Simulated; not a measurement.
Which method gave which barrier?

Saddle point of C2H10SSi, closed shell (C₂H₈Si (CC[SiH3]) + H₂S → SiH₄S ([SiH3][SH]) + C₂H₆ (CC); bonds formed: Si1–S8, C2–H7; bonds broken: Si1–C2, H7–S8), PBE0-D4/def2-TZVP structure:

| atom | x (Å) | y (Å) | z (Å) |
| --- | --- | --- | --- |
| Si1 | 0.0170 | 0.1030 | 1.3887 |
| C2 | 0.4959 | -0.2073 | -0.6953 |
| C3 | -0.5500 | -1.1850 | -1.1926 |
| H4 | 1.0387 | 0.7250 | 2.2596 |
| H5 | -1.4290 | 0.1059 | 1.6998 |
| H6 | 0.3596 | -1.3620 | 1.4948 |
| H7 | 0.0607 | 0.9071 | -0.1735 |
| S8 | -0.5028 | 2.4668 | 0.5573 |
| H9 | 0.7613 | 0.5058 | -1.4890 |
| H10 | 1.4410 | -0.6664 | -0.3952 |
| H11 | -0.7757 | -1.9452 | -0.4422 |
| H12 | -1.4769 | -0.6638 | -1.4417 |
| H13 | -0.2033 | -1.6975 | -2.0926 |
| H14 | 0.7634 | 2.9135 | 0.5220 |

Computed with an electronic-structure code (basis: def2-TZVPP, with def2-QZVPP for the basis limit); correlated methods freeze the cores. Extrapolation: Hartree–Fock as exp(−7.88 √X), correlation as X^−2.97. Four methods, as single points on the PBE0-D4 structures, gave these electronic barriers from the start structure: 1.962, 2.146, 2.331, 3.205 eV.

Q: The methods were, in alphabetical order, HF, MP2, PBE-D4, PBE0-D4. Which gave which? (A judgement: the text doesn't fix the answer.)

A: By the calculation: PBE-D4 1.962; PBE0-D4 2.146; MP2 2.331; HF 3.205 eV. For comparison, CCSD(T) at an estimated basis limit (MP2 extrapolated from triple and quadruple zeta, plus CCSD(T) − MP2 in triple zeta) gives 2.381 eV.

T1 diagnostic: at most 0.012.

Labels in which every atom is bracketed show which atoms are joined, not bond orders.

For scale, one of the runs: CCSD(T)/def2-TZVPP, 286 basis functions, launched by `dft run in.yaml --threads 8 --pin off --events-out ev --progress --plain --max-ram 19148MiB`. The run took 25 s on 8 CPU threads of an Intel Xeon 6975P-C (shared host), with 8.9 GiB of host memory at its peak.
